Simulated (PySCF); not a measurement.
Constitutional and geometric isomers with formula C2H2N2. Gas-phase values, no solvent. Strings in code marks are SMILES.

The HOMO from two functionals at the same geometries (B3LYP-D3(BJ)/def2-TZVP), both in PySCF: PBE-D3(BJ)/def2-TZVP and B3LYP-D3(BJ)/def2-TZVP. B3LYP has the VWN-RPA correlation part, as in Gaussian. 

```tsv
species	PBE-D3(BJ)/def2-TZVP (eV)
`C=NC#N`	-7.16
`N=C=C=N`	-5.09
`[H]/N=c1\cn1`	-6.01
```

Question: What does B3LYP-D3(BJ)/def2-TZVP give for each?

Answer: 
- `C=NC#N`: -8.34
- `N=C=C=N`: -6.14
- `[H]/N=c1\cn1`: -7.22
Over these rows, drawn at random from the members with no instability flagged (it was tested for open shells, ions and some series alone), PBE minus B3LYP-D3(BJ): mean +1.14 eV, from +1.05 eV to +1.21 eV.
